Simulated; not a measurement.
System: HBOF, charge 0, doublet. HBOF (SMILES [O]BF, doublet).
B3LYP-D3(BJ)/def2-TZVP minimum from the program:
```
B
F 1 1.3239
O 1 1.3256 2 125.62
H 1 1.2067 2 122.30 3 -180.00
```
Charge 0, spin multiplicity 2.

Atomisation energy term by term, kcal/mol (programs: the program). UHF or UKS for unpaired electrons; spin-orbit terms are left out. Correlated methods leave the cores frozen. Rows without X2C or -DK are non-relativistic. CBS(X,Y): correlation extrapolated as X^-3, Hartree-Fock from the larger set (Q,5: extrapolated as (X+1)exp(-9√X)). A bracket is a step between two methods taken in the basis named. '+ core + X2C': CCSD(T) terms for core correlation (cc-pwCVTZ) and scalar relativity (cc-pVTZ-DK). Where a partner has so few electrons that a lower coupled-cluster level is exact, that level stands in.

```tsv
term	basis	kcal/mol
Hartree-Fock	CBS(cc-pVQZ,cc-pV5Z)	286.23
CCSD correlation	CBS(cc-pVQZ,cc-pV5Z)	81.08
(T)	CBS(cc-pVQZ,cc-pV5Z)	6.55
CCSDT(Q) - CCSD(T)	cc-pVTZ	0.34
core correlation	cc-pwCVTZ	1.67
scalar relativity	X2C, cc-pVTZ-DK	-0.40
minus zero-point energy	B3LYP-D3(BJ)/def2-TZVP, harmonic	-10.26
sum: D0		365.2
```

The step beyond CCSD(T) by other levels: CCSDT(Q) in cc-pVDZ 0.64 kcal/mol.
